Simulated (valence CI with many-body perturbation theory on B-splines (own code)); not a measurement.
**Mc C: one-electron terms**

Calculated by relativistic CI+MBPT: six valence electrons over a frozen Dirac-Fock core [Ne], a basis of 9 s, 9 p, 8 d, 6 f, 3 g, 1 h functions for each j, with the one-electron correlation potential Σ1 (screened to all orders), the two-electron term Σ2, the three-electron term Σ3, Breit, model QED; selected single and double excitations, second order for the rest, scaled by the run's own slope (own B-spline code, finite nucleus).

No measured spectrum was set against this ion. As an estimate, large intervals hold to a few tenths of a per cent, small ones and those within an open d or f shell to about a per cent. Among the levels kept, up to 1800 cm⁻¹ of a level comes from second order outside the variational space, and about a tenth of that is noise between levels of different J, which matters for small intervals. The start configuration was taken from a lighter ion of the sequence.

These are the spectroscopic orbitals of the CI (the correlating ones are not listed), shaped by the core and the other valence electrons. h is the expectation value of the core's Dirac-Fock operator, without the valence repulsion; Σ1 is computed up to l = 3 at one energy for each symmetry, that of its lowest orbital but kept below the first core excitation, so for empty shells it is not the orbital's own correlation shift; Breit and QED include the response of the core, and the two lowest orbitals of each symmetry also the frequency dependence of Breit exchange, which makes a step in that column.

| Orbital | h (hartree) | Σ1 (cm⁻¹) | Breit (cm⁻¹) | QED (cm⁻¹) | ⟨r⟩ (bohr) |
| --- | --- | --- | --- | --- | --- |
| 3s1/2 | -808.1 | -10707 | 280225 | 230536 | 0.09697 |
| 4s1/2 | -427.57 | -3486 | 102302 | 88824 | 0.1863 |
| 5s1/2 | -262.91 | -1575 | 47051 | 42460 | 0.3062 |
| 6s1/2 | -177.57 | -850 | 25766 | 23488 | 0.4558 |
| 3p1/2 | -797.08 | -15347 | 474438 | 68347 | 0.08886 |
| 4p1/2 | -423.12 | -5051 | 173784 | 25744 | 0.1792 |
| 5p1/2 | -260.73 | -2306 | 78194 | 12290 | 0.2998 |
| 6p1/2 | -176.35 | -1250 | 42877 | 6798 | 0.4503 |
| 3p3/2 | -663.61 | -8279 | 159760 | 59892 | 0.1099 |
| 4p3/2 | -369.02 | -3091 | 63907 | 24577 | 0.2078 |
| 5p3/2 | -233.86 | -1493 | 39490 | 12296 | 0.3360 |
| 6p3/2 | -161.15 | -837 | 22404 | 7009 | 0.4940 |
| 3d3/2 | -651.36 | -11975 | 159584 | 774 | 0.09240 |
| 4d3/2 | -364.3 | -3590 | 61251 | 1420 | 0.1918 |
| 5d3/2 | -231.56 | -1634 | 29963 | 938 | 0.3211 |
| 3d5/2 | -627.72 | -8090 | 74417 | 9933 | 0.09797 |
| 4d5/2 | -354.11 | -2374 | 27199 | 4954 | 0.1987 |
| 5d5/2 | -226.31 | -1081 | 13949 | 2687 | 0.3295 |
| 4f5/2 | -351.91 | -2363 | 5428 | -1245 | 0.1715 |
| 5f5/2 | -225.2 | -1177 | 3796 | -606 | 0.3032 |
| 4f7/2 | -347.49 | -2016 | 2143 | 996 | 0.1750 |
| 5f7/2 | -222.92 | -990 | 1468 | 538 | 0.3072 |
| 5g7/2 | -222.66 |  | 116 | -368 | 0.2692 |
| 5g9/2 | -221.35 |  | 38.5 | 286 | 0.2717 |

Among the shells of the start configuration 3s2 3p4, Σ1 is largest in size for 3p1/2, where it is 0.0088 % of h.

Lowest root of each symmetry, sizes in configuration state functions:

```
J  Parity  Roots  Reference  Variational  Second order  Change by selected CI (cm⁻¹)  Change by second order (cm⁻¹)
0    even      6         18        56202        224730                        -68008                             -4
1    even      9         32        59321        795987                        -86511                           -891
2    even     12         47        59976       1319523                        -60906                           -503
3    even      6         35        55867       1325651                        -81854                          -1351
4    even      5         26        59993       1274978                        -86930                           -824
0     odd      3         31        35732        194325                        -68971                             -9
1     odd      7         81        58811        653013                        -68370                           -252
2     odd      7        102        55026       1002738                        -67305                           -699
3     odd      5         95        53740       1074421                        -69029                           -542
4     odd      3         68        54343        936729                        -65234                           -310
5     odd      1         38        48427        628886                        -52914                            -71
```

Run time: the run behind this took 5.7 min of wall time on one thread of Intel Xeon at 2.3 GHz. The host was shared with other jobs, which can slow a run.
